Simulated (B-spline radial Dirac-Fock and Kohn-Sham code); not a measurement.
# Ionisation of each subshell: Th¹²⁺

System: the Th¹²⁺ ion in the configuration [Xe] 4f14 5d10; nuclear rms radius 5.7848 fm (A = 232).

The run's input, task.json:

```json
{"items": [{
  "Z": 90,
  "q": 12,
  "cfg": [[1, 0, 2], [2, 0, 2], [2, 1, 6], [3, 0, 2], [3, 1, 6], [3, 2, 10], [4, 0, 2], [4, 1, 6], [4, 2, 10], [4, 3, 14], [5, 0, 2], [5, 1, 6], [5, 2, 10]],
  "A": 232,
  "rrms": 5.7848,
  "do": ["binding"]
}]}
```

Launch: `python xray_run.py task.json out`

Model: ΔSCF Dirac-Fock with Breit, self-energy and vacuum polarisation, finite nucleus, configuration average. Program: a radial atomic solver. Correlation and solid-state effects are left out. Energies are counted from the vacuum level.

All terms are in eV, carry their sign (relaxation lowers the binding energy) and add up to the binding energy; ⟨r⟩ is the mean radius of the orbital in the initial state.

```csv
subshell,−ε (Koopmans),relaxation,Gaunt,retardation,self-energy,vacuum polarisation,binding energy,⟨r⟩ (bohr)
1s,110609.7,-96.72,-491.58,47.26,-312.38,75.54,109831.8,0.014
2s,20813.2,-55.75,-58.99,4.52,-50.29,11.67,20664.4,0.058
2p1/2,20033.9,-61.39,-99.88,9.75,-3.87,1.25,19879.8,0.048
2p3/2,16596.5,-55.75,-64.06,15.05,-4.56,-0.35,16486.9,0.057
3s,5425.2,-29.13,-11.52,0.86,-11.82,2.72,5376.4,0.152
3p1/2,5072.4,-30.65,-19.63,1.58,-1.21,0.32,5022.8,0.143
3p3/2,4276.6,-27.56,-12.13,3.01,-1.21,-0.10,4238.6,0.161
3d3/2,3716.8,-31.14,-8.76,0.85,0.75,-0.12,3678.3,0.139
3d5/2,3554.8,-30.11,-6.12,0.92,0.33,-0.11,3519.7,0.144
4s,1534.7,-10.68,-2.61,0.20,-3.12,0.72,1519.2,0.331
4p1/2,1375.8,-10.80,-4.53,0.35,-0.27,0.08,1360.7,0.330
4p3/2,1167.9,-9.23,-2.53,0.71,-0.27,-0.03,1156.6,0.365
4d3/2,912.6,-9.43,-1.41,0.12,0.21,-0.03,902.1,0.363
4d5/2,873.9,-8.96,-0.79,0.14,0.11,-0.03,864.3,0.373
4f5/2,537.4,-9.63,0.10,-0.08,0.18,-0.02,527.9,0.366
4f7/2,527.6,-9.38,0.37,-0.08,0.14,-0.02,518.6,0.371
5s,479.1,-2.06,-0.58,0.04,-0.76,0.18,475.9,0.700
5p1/2,416.1,-1.91,-0.97,0.07,-0.05,0.02,413.3,0.728
5p3/2,367.7,-1.48,-0.51,0.16,-0.05,-0.01,365.8,0.798
5d3/2,270.4,-1.20,-0.19,0.01,0.05,-0.01,269.1,0.882
5d5/2,262.9,-1.08,-0.08,0.02,0.03,-0.01,261.8,0.907
```

For the deepest level, K (1s), the Breit terms make up -0.405 % of the binding energy, QED -0.216 % and orbital relaxation -0.088 %.

Going to the tabulated ground configuration of the next ion removes an electron from O5 (5d5/2), computed at 261.8 eV. NIST lists 262 ± 3 eV as the ionisation energy of this species (theoretical), +0.21 eV from the computed value, within the stated uncertainty.
